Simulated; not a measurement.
The numbers below are computed, except where a source is named.
Ag2+, configuration [Kr] 4d8.5 5s0.5 (fractional occupations, a model configuration). Code: a radial shooting solver on a logarithmic mesh with Libxc functionals. Model: scalar-relativistic Kohn-Sham, BP86, spin-polarised, spherical densities, finite nucleus; open shells are filled with parallel spins first (spin-orbit coupling, left out, can overturn this in heavy ions); Fermi nuclear charge, rms radius 4.5454 fm.

Normalised radial functions P(r) = r R(r), r in bohr:

r	4p up	5s up	5s down
0.001424	0.0014	0.0223	0.0220
0.002194	0.0031	0.0322	0.0317
0.003379	0.0067	0.0455	0.0448
0.005247	0.0145	0.0623	0.0615
0.008082	0.0308	0.0801	0.0791
0.01245	0.0633	0.0932	0.0919
0.01918	0.1238	0.0891	0.0879
0.02954	0.2220	0.0500	0.0493
0.0455	0.3438	-0.0345	-0.0340
0.07008	0.4078	-0.1321	-0.1303
0.1088	0.2421	-0.1371	-0.1352
0.1676	-0.2280	0.0411	0.0405
0.2582	-0.6196	0.2306	0.2274
0.3977	-0.2335	0.0601	0.0591
0.6126	0.7600	-0.3246	-0.3202
0.9436	1.1331	-0.1946	-0.1913
1.453	0.6157	0.4392	0.4333
2.257	0.1337	0.7383	0.7313
3.476	0.0096	0.4249	0.4334
5.354	0.0001	0.0878	0.0968
8.248	0.0000	0.0047	0.0057

4p up: eigenvalue -84.034 eV, 2 radial nodes at r = 0.139, 0.443 bohr, <r> = 0.992 bohr, 90 % of the charge inside 1.46 bohr. 5s up: eigenvalue -22.256 eV, 4 radial nodes at r = 0.0390, 0.156, 0.424, 1.09 bohr, <r> = 2.46 bohr, 90 % of the charge inside 3.56 bohr. 5s down (empty): eigenvalue -21.170 eV, 4 radial nodes at r = 0.0390, 0.156, 0.424, 1.09 bohr, <r> = 2.49 bohr, 90 % of the charge inside 3.62 bohr.

Time and hardware: the calculation behind this needed 0.31 s on one thread (processor not recorded).
